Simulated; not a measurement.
Task: Charge is removed step by step from the 6s down level of Fm, starting from [Xe] 4f14 5d10 5f12 6s(up 1, down 1) 6p6 7s2. Code: a radial shooting solver on a logarithmic mesh with Libxc functionals. Model: scalar-relativistic Kohn-Sham, PBEsol, spin-polarised, spherical densities, point nucleus; open shells are filled with parallel spins first (spin-orbit coupling, left out, can overturn this in heavy ions). At the starting occupation the eigenvalue is -59.619 eV. Estimate the energy to remove one whole electron from this level, the eigenvalue at the end, and how far E(n) bends from a straight line.

Result: Delta-SCF 65.223 eV; final eigenvalue -71.313 eV; the deviation from the straight line is -1.465 eV at 0.5 electron removed, the largest on the grid computed. Slater's transition state (half an electron removed) gives 65.239 eV. Integrating minus the eigenvalue over the occupation (Janak's theorem) gives 65.314 eV. In this scalar-relativistic scheme the density is built from large components alone, so the theorem holds only approximately. The mean slope of the eigenvalue, de/dn, is 11.7 eV per electron.

Cost: 9 timed runs behind this took 0.41 to 0.48 s of wall time each (median 0.43 s), on one thread (processor not recorded).
